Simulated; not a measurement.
Q: Valence configurations of Cf3+ (all share [Rn]). Method: Dirac Kohn-Sham, BLYP, spin-unpolarised, spherical densities, point nucleus; open shells are shared between the two j in proportion to 2j + 1; computed with a radial shooting solver on a logarithmic mesh with Libxc functionals. Order these by energy: 5f7.5 7s1 7p0.5; 5f8 7s1; 5f9; 5f8.5 6d0.5; 5f8 7p1; 5f8.5 7s0.5; 5f8 6d1; 5f7 7s1 7p1; 5f7.5 7s0.5 7p1; 5f7 7p2.

A: From the lowest, in eV above it: 5f9 0.000; 5f8.5 7s0.5 4.625; 5f8.5 6d0.5 4.836; 5f8 7s1 10.404; 5f8 6d1 10.410; 5f8 7p1 17.647; 5f7.5 7s1 7p0.5 21.133; 5f7.5 7s0.5 7p1 24.912; 5f7 7s1 7p1 33.444; 5f7 7p2 41.399. NIST lists [Rn] 5f9 as the ground configuration; this level of theory agrees among the configurations tried. The energies are those of spherical spin-averaged densities, not of single terms.

Timing: 10 timed runs behind this took 0.23 to 0.26 s of wall time each (median 0.25 s), on one thread (processor not recorded).
